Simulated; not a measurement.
Reactions of C$_{2}$H$_{8}$OSi$_{2}$ (`O[SiH2]C=C[SiH3]`).

Computed with an electronic-structure code on PBE0-D4/def2-TZVP structures; ΔE is electronic, products minus reactants. CCSD(T)/CBS adds triple-zeta CCSD(T) − MP2 to the extrapolated MP2 energy (def2 sets, frozen cores). This one scheme is used for every species. Double bonds are as drawn, so ΔE can hold a change between cis and trans. Functionals use def2-TZVPP. B3LYP here is the variant with VWN-RPA as its local correlation; programs differ in this. For Br, Ge outer-core shells are correlated without core-valence functions, which leaves a few kJ/mol of doubt a bond. Scalar relativity is left out up to krypton. Each species was taken in one conformer, which may not be the lowest.

```tsv
reaction	PBE0-D4 (kJ/mol)	B3LYP-D4 (kJ/mol)	r2SCAN-D4 (kJ/mol)	ωB97X-V (kJ/mol)	CCSD(T)/CBS(def2) (kJ/mol)
`O[SiH2]/C=C/[SiH3]` → `C=C[SiH2]O` + `[SiH2]`	247	231	256	245	235
`O[SiH2]/C=C/[SiH3]` + `C[NH][GeH3]` → `C[N]([GeH3])[SiH2]O` + `C=C[SiH3]`	-68	-73	-70	-72	-75
`O[SiH2]/C=C/[SiH3]` + `SS` → `O[SiH2]SS` + `C=C[SiH3]`	-67	-65	-68	-64	-67
`O[SiH2]/C=C/[SiH3]` + H₂O → `O/C=C/[SiH2]O` + SiH₄	35	36	31	32	50
`O[SiH2]/C=C/[SiH3]` + HCl → `O[SiH2]/C=C/Cl` + SiH₄	42	42	40	42	48
`O[SiH2]/C=C/[SiH3]` + `FC1NCO1` → `FC1OCN1[SiH3]` + `C=C[SiH2]O`	-44	-51	-47	-49	-49
`O[SiH2]/C=C/[SiH3]` + `NBO` → `OBN[SiH2]O` + `C=C[SiH3]`	-46	-50	-49	-51	-53
`O[SiH2]/C=C/[SiH3]` → `O[Si@H]1C[C@@H]1[SiH3]`	9	35	15	16	26
`O[SiH2]/C=C/[SiH3]` + `BrCBr` → `[SiH3]C(Br)Br` + `C=C[SiH2]O`	6	6	5	5	0
`O[SiH2]/C=C/[SiH3]` + H₂ → `C=C[SiH3]` + `O[SiH3]`	-12	-13	-9	-16	-13
```

Largest T1 diagnostic: 0.014, for `[SiH2]`.

Wall times of runs on species here (2 to 14 atoms): PBE0-D4/def2-TZVPP single point (22 runs), 0.05 to 6 s each on 2 to 4 threads, plus one NVIDIA H100 GPU for one of the runs; PBE0-D4/def2-TZVP vibrational analysis (16 runs), 0.15 s to 4 min each on 2 to 4 threads. They ran on various AMD EPYC and Arm Neoverse processors (where recorded). Some hosts and some GPUs were shared, so the times are rough. The program was a development build.
